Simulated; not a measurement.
A single point on `CCB(N)Br`.

```yaml
crystal:
  periodic: [false, false, false]
  atoms:
    - {symbol: C, position_ang: [-1.664752, -0.027697, -0.213438]}
    - {symbol: C, position_ang: [-0.252023, -0.554116, -0.464539]}
    - {symbol: B, position_ang: [0.893020, 0.405264, 0.008203]}
    - {symbol: N, position_ang: [1.901008, 0.037709, 0.886184]}
    - {symbol: Br, position_ang: [0.947493, 2.237320, -0.667410]}
    - {symbol: H, position_ang: [-1.818246, 0.932313, -0.710066]}
    - {symbol: H, position_ang: [-2.419522, -0.723933, -0.585729]}
    - {symbol: H, position_ang: [-1.849551, 0.122578, 0.853242]}
    - {symbol: H, position_ang: [-0.120626, -0.723178, -1.540700]}
    - {symbol: H, position_ang: [-0.129013, -1.534338, 0.011472]}
    - {symbol: H, position_ang: [2.638955, 0.657804, 1.172368]}
    - {symbol: H, position_ang: [1.950255, -0.884824, 1.284414]}
basis:
  gaussian: {orbitals: def2-TZVPP}
hamiltonian: {xc: pbe}
correlation: {method: rpa}
```

```sh
$ dft run in.yaml --threads 4 --pin off --events-out ev --progress --plain --max-ram 10444MiB
```

It prints (some lines left out):

```
Functional definition: PBE
1620 factors; integrals over basis functions are off by at most 1.0e-3 eV
mean field evaluation 1: about -74367.7515 eV, gradient 9.8e1 eV
mean field evaluation 2: about -74367.7479 eV, gradient 9.8e1 eV
mean field evaluation 4: about -74387.9245 eV, gradient 1.7e1 eV
mean field evaluation 8: about -74388.6729 eV, gradient 3.3e-1 eV
mean field evaluation 16: about -74388.6728 eV, gradient 6.2e-5 eV
mean field -74388.67276416 eV, -2733.7333016293 hartree, gradient 1.4e-6 eV, S^2 0.000000; 1 other end points of the search recorded, 0 dependent functions left out
13 core orbitals not correlated: weight in the atoms' cores, before any rotation towards them, 1.000 or more for the frozen orbitals, at most 0.000 for the correlated occupied ones
reference -74327.21491206 eV, -2731.4747672225 hartree; 20, 20 occupied and 237, 237 virtual orbitals, 1620 factors
Total energy: -74368.40805546 eV, -2732.9885873206 hartree
```

Hardware: 4 threads of an Arm Neoverse V2 on a shared host. Wall time 6 s, peak host memory 0.75 GiB.
